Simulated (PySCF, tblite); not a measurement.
Isomers of C8H5NO. Method: GFN2-xTB as coded in tblite; computed harmonic values from a numerical Hessian at the method's own geometry, unscaled. This tight-binding method is rough: wavenumbers can miss measured ones by several per cent, in bad cases by 10 to 20. One conformer each.

Electronic energies: PBE0/pcSseg-1 single points on the GFN2-xTB geometries (PySCF, gas phase).

```
          SMILES  electronic energy, lowest = 0 (kcal/mol)
N#CC(=O)c1ccccc1                                       3.7
N#Cc1cccc(C=O)c1                                       0.0
N#Cc1ccccc(=O)c1                                      26.2
```

How do GFN2-xTB zero-point energies change the relative energies?

| SMILES | ZPE (kcal/mol) | of it from modes above 1550 cm⁻¹ | electronic (kcal/mol) | with ZPE, lowest = 0 (kcal/mol) | lowest mode (cm⁻¹) | rings |
| --- | --- | --- | --- | --- | --- | --- |
| N#Cc1cccc(C=O)c1 | 65.5 | 32.0 | 0.0 | 0.0 | 95 | 1 |
| N#CC(=O)c1ccccc1 | 65.9 | 32.4 | 3.7 | 4.0 | 39 | 1 |
| N#Cc1ccccc(=O)c1 | 65.6 | 32.2 | 26.2 | 26.3 | 25 | 1 |

The zero-point energies span 0.4 kcal/mol, from `N#Cc1cccc(C=O)c1` to `N#CC(=O)c1ccccc1`. The order is unchanged.

And how do the electronic energies of GFN2-xTB itself compare?

`N#Cc1cccc(C=O)c1` 0.0; `N#CC(=O)c1ccccc1` 3.8; `N#Cc1ccccc(=O)c1` 22.4 kcal/mol, lowest = 0. Against the energies above, taken from the same isomer `N#Cc1cccc(C=O)c1`, the largest difference is 3.8 kcal/mol.

Wall times with 15 atoms in the input, where recorded: PBE0/pcSseg-1 NMR shielding in PySCF (3 runs), 30 to 81 s each. They ran on one thread of Intel Xeon at 2.7 GHz (where recorded). Each time covers all that its run computed. Some hosts were shared, so the times are rough.
